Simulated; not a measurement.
def2 core potentials replace the inner electrons of Sn.

Z-matrix (Å, degrees):
```
Si
H 1 1.5138
Si 1 2.3544 2 108.38
H 3 1.5118 1 108.51 2 -58.55
Si 3 2.3538 4 110.16 1 -120.27
H 5 1.5092 3 109.80 4 -60.88
H 5 1.5095 6 108.20 3 -120.32
Si 1 2.3544 2 108.38 3 120.67
H 8 1.5118 1 108.51 2 58.55
Si 8 2.3538 9 110.16 1 120.27
H 10 1.5092 8 109.80 9 60.88
H 10 1.5095 11 108.20 8 120.32
Si 5 2.3572 6 109.79 7 -118.65
H 13 1.5124 5 108.23 6 61.04
Si 13 2.3583 14 107.65 10 -121.02
H 15 1.5097 13 108.70 14 58.65
H 15 1.5097 16 107.97 13 117.76
Si 15 2.3511 16 110.09 17 120.21
H 18 1.5115 15 110.39 16 -59.46
Sn 18 2.5898 19 110.35 15 121.73
H 20 1.7361 18 111.00 19 -59.47
Sn 18 2.5898 19 110.35 15 -121.73
H 22 1.7361 18 111.00 19 59.47
Si 20 2.5921 21 110.58 3 121.74
H 24 1.5091 20 109.00 21 -57.28
H 24 1.5097 25 107.96 20 -119.03
Si 24 2.3533 25 109.09 26 -119.97
H 27 1.5133 24 108.73 25 58.14
Si 27 2.3533 28 108.73 24 -121.75
H 29 1.5091 27 109.09 28 -58.14
H 29 1.5097 30 107.96 27 -119.96
Sn 1 2.5941 2 109.63 3 -119.67
H 32 1.7328 1 110.14 2 59.67
H 32 1.7328 33 108.26 27 -119.54
```
Charge 0, spin multiplicity 1.

Estimate the dipole moment, LUMO and HOMO–LUMO gap that PBE0-D3(BJ)/def2-SVP // PBE-D3(BJ)/def2-SVP returns for this input.


| Quantity | Result |
|---|---|
| dipole moment | 0.069 e·Å |
| LUMO | -1.26 eV |
| HOMO–LUMO gap | 5.86 eV |
